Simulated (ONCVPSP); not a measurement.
Plane-wave convergence, ONCV potential for No

```json
{"Element": "No (Z = 102)", "Generator": "ONCVPSP 4.0.1", "Type": "optimised norm-conserving Vanderbilt (ONCV)", "Functional": "PBEsol", "Relativity": "scalar-relativistic", "Frozen core": "[Xe] 4f14 5d10", "Valence charge": "24", "Reference configuration": "5f13 6s2 6p6 6d1 7s2", "Partial waves": "6s+7s: rc 1.90 bohr, ncon 3, nbas 8, qcut 6.8 1/bohr, 2 projectors; 6p: rc 2.50 bohr, ncon 5, nbas 9, qcut 6.6 1/bohr, 1 projector; 6d: rc 2.55 bohr, ncon 4, nbas 7, qcut 4 1/bohr, 2 projectors, debl 2.5 Ha; 5f: rc 1.15 bohr, ncon 4, nbas 8, qcut 13.2 1/bohr, 2 projectors, debl 1.2 Ha", "Local potential": "polynomial inside 0.90 bohr (lpopt 5, dvloc0 6 Ha)", "Core correction": "Teter function, fcfact 1.75, rcfact 1.65"}
```

For each optimised wave give the share of its norm inside rc, the residual kinetic energy above qcut (Ha) and the cutoffs (Ha) for errors of 10, 1, 0.1 and 0.01 mHa per electron.

| wave | norm inside rc | residual KE | 10 mHa | 1 mHa | 0.1 mHa | 0.01 mHa |
| --- | --- | --- | --- | --- | --- | --- |
| 6s | 0.954 | 8.1e-07 | 12.0 | 15.7 | 18.5 | 20.6 |
| 7s | 0.061 | 5.7e-07 | 9.3 | 14.2 | 17.7 | 20.2 |
| 6p | 0.949 | 1.5e-07 | 5.4 | 11.9 | 15.6 | 18.2 |
| 6d | 0.406 | 1.5e-04 | 4.8 | 6.7 | 8.9 | 21.8 |
| d projector 2 | 0.237 | 1.4e-03 | 6.7 | 8.6 | 16.6 | 24.9 |
| 5f | 0.696 | 5.9e-05 | 65.3 | 75.8 | 84.5 | 188.1 |
| f projector 2 | 0.040 | 7.3e-06 | 51.5 | 66.2 | 77.1 | 86.2 |

The occupied waves need 76 Ha and 84 Ha for 1 and 0.1 mHa. Note: ghosts flagged at negative energy: s at -343.1 eV, p at -155.3 eV; GHOST(+) flagged for d at 101.2 eV. A true bound ghost makes a file unfit for plane-wave use. 1 of 4 tests not solved or not reliable.

Cost: the ONCVPSP run behind this needed 7.3 s of wall time on one thread (processor not recorded).
